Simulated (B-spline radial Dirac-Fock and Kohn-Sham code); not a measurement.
Two-hole binding energies of Lv

System: atomic livermorium, configuration [Rn] 5f14 6d10 7s2 7p4 (predicted ground configuration).

Input of the calculation (task.json; shells as n, l, electrons):

```json
{"items": [{
  "Z": 116,
  "q": 0,
  "cfg": [[1, 0, 2], [2, 0, 2], [2, 1, 6], [3, 0, 2], [3, 1, 6], [3, 2, 10], [4, 0, 2], [4, 1, 6], [4, 2, 10], [4, 3, 14], [5, 0, 2], [5, 1, 6], [5, 2, 10], [5, 3, 14], [6, 0, 2], [6, 1, 6], [6, 2, 10], [7, 0, 2], [7, 1, 4]],
  "A": 293,
  "rrms": 6.1226,
  "do": ["binding", "quiet", "double"]
}]}
```

Launch: `python xray_run.py task.json out`

Model: multi-electron Dirac-Fock with separately optimised hole states, Breit and Lamb-shift corrections added in first order. Program: a radial atomic solver. U is the two-hole binding energy less the two single-hole energies, the effective repulsion of the holes after relaxation. Each two-hole energy is an average over J within one jj subconfiguration.

```
          holes  E(a) (eV)  E(b) (eV)  E(ab) (eV)  U (eV)
   1s⁻¹ 2p3/2⁻¹   210245.9    29558.3    240412.6   608.5
   1s⁻¹ 3p3/2⁻¹   210245.9     8186.8    218641.2   208.6
2p1/2⁻¹ 2p3/2⁻¹    42691.2    29558.3     72742.4   492.9
   2s⁻¹ 3p1/2⁻¹    43768.8    11403.2     55403.8   231.8
2p1/2⁻¹ 3d5/2⁻¹    42691.2     6831.3     49705.8   183.3
2p3/2⁻¹ 3p1/2⁻¹    29558.3    11403.2     41180.1   218.6
2p3/2⁻¹ 3d3/2⁻¹    29558.3     7350.2           ?       ?
        3p1/2⁻²    11403.2    11403.2     22976.4   170.1
        3p3/2⁻²     8186.8     8186.8     16491.1   117.5
3d3/2⁻¹ 3d5/2⁻¹     7350.2     6831.3     14322.2   140.6
        4d5/2⁻²     1769.9     1769.9      3588.4    48.6
        4f5/2⁻²     1227.3     1227.3      2508.5    54.0
4f5/2⁻¹ 4f7/2⁻¹     1227.3     1185.2      2467.5    55.1
        4f7/2⁻²     1185.2     1185.2      2423.7    53.3
```

Q: Give the missing two-hole energy and U.

A: E(ab) = 37105.2 eV and U = 196.6 eV.
